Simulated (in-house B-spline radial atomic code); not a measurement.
## Ionising Pa V (Pa4+) with different functionals

Computed with an all-electron radial atomic-structure program (B-spline basis): scalar-relativistic (spin-free X2C) Hamiltonian, Fermi nucleus of rms radius 5.69952 fm, spin-polarised at highest spin, spherical fractional occupations for the functionals, and exact exchange of hybrids averaged over the configuration. The ionisation energy is the difference of two self-consistent energies, [Rn] 5f1 → [Xe] 4f14 5d10 6s2 6p6, without Breit or QED terms; ε is the level of the shell that loses the electron (its least bound occupied spin orbital). There is no spin-orbit coupling in this Hamiltonian.

```tsv
method	rung	ΔSCF (eV)	-ε(5f) (eV)
PBE0	global hybrid	45.12	39.96
B3LYP	global hybrid	45.13	39.54
TPSSh	global hybrid	45.08	38.67
BHandHLYP	global hybrid	44.54	41.52
r2SCAN0	global hybrid	44.72	39.63
B97-1	global hybrid	45.14	39.63
HSE06	range-separated hybrid	45.06	39.50
wB97X	range-separated hybrid	44.93	42.43
CAM-B3LYP	range-separated hybrid	45.03	41.37
LC-wPBE	range-separated hybrid	45.17	42.90
```

(1) Among the functionals, which spreads more, the ΔSCF values or the orbital energies?

(2) How do they compare with the NIST value?

## Answers

(1) The orbital energies: ΔSCF values span about 0.64 eV and the orbital energies 4.23 eV; here energy differences depend much less on the functional than eigenvalues do.

(2) NIST lists 44.3 eV ± 0.4 (tabulated theory, ground level to ground level). Errors run from +0.24 to +0.87 eV; BHandHLYP is closest (+0.24 eV), though others lie within the uncertainty of it, and part of that can be cancellation, since the calculations leave out spin-orbit coupling, Breit-QED terms, multiplet and fine-structure energies.

Cost: 10 timed runs behind this took 1.2 to 8.6 s of wall time each (median 1.6 s), on one thread (processor not recorded).
